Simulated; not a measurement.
Q: Isoelectronic series with 89 electrons, each ion in its NIST ground configuration. All-electron calculation, scalar-relativistic Kohn-Sham, PBE, spin-polarised, spherical densities, point nucleus; open shells are filled with parallel spins first (spin-orbit coupling, left out, can overturn this in heavy ions). Program: a radial shooting solver on a logarithmic mesh with Libxc functionals. Total energies (hartree) and orbital eigenvalues (eV) (* marks an orbital that is empty in some or all of the ions):

ion    configuration  E (hartree)   6p down*      6p up    6s down      6s up
Ac      [Rn] 6d1 7s2  -25703.8815   -19.9368   -20.2334   -40.4772   -40.6246
Th+     [Rn] 6d1 7s2  -26447.3905   -30.3820   -30.7819   -53.2037   -53.4217
Pa2+    [Rn] 5f2 6d1  -27205.2710   -34.4075   -35.7689   -57.7470   -59.1077
Np4+        [Rn] 5f3  -28764.7453   -58.7604   -60.1502   -85.9594   -87.7716
Pu5+        [Rn] 5f3  -29566.4594   -74.0934   -75.4752  -103.9189  -105.7671
Am6+        [Rn] 5f3  -30383.1128   -90.5917   -91.9667  -123.2072  -125.0807
Cm7+    [Hg] 5f5 6p4  -31214.3893  -103.1379  -107.7164  -137.6476  -142.7244
Bk8+    [Hg] 5f6 6p3  -32061.7843  -118.4463  -124.9811  -155.4681  -162.4924
Cf9+    [Hg] 5f7 6p2  -32924.9281  -136.0042  -142.3023  -175.4744  -182.5080
Es10+   [Hg] 5f7 6p2  -33804.5056  -156.0010  -162.4132  -198.7687  -205.9478
Fm11+   [Hg] 5f7 6p2  -34700.4286  -177.0137  -183.5401  -223.2615  -230.5815
Md12+   [Hg] 5f7 6p2  -35613.0215  -199.0215  -205.6625  -248.9378  -256.3961
No13+   [Hg] 5f7 6p2  -36542.6308  -222.0080  -228.7646  -275.7894  -283.3845
Lr14+   [Hg] 5f8 6p1  -37489.9190  -244.6353  -249.6485  -301.8256  -307.6391

Estimate the row of U3+ ([Rn] 5f3).

A: E (hartree) -27977.7532; 6p down* -44.7145; 6p up -46.1090; 6s down -69.4755; 6s up -71.2272.

Timing: 15 timed runs behind this needed 0.43 to 0.48 s of wall time each (median 0.45 s), on one thread (processor not recorded).
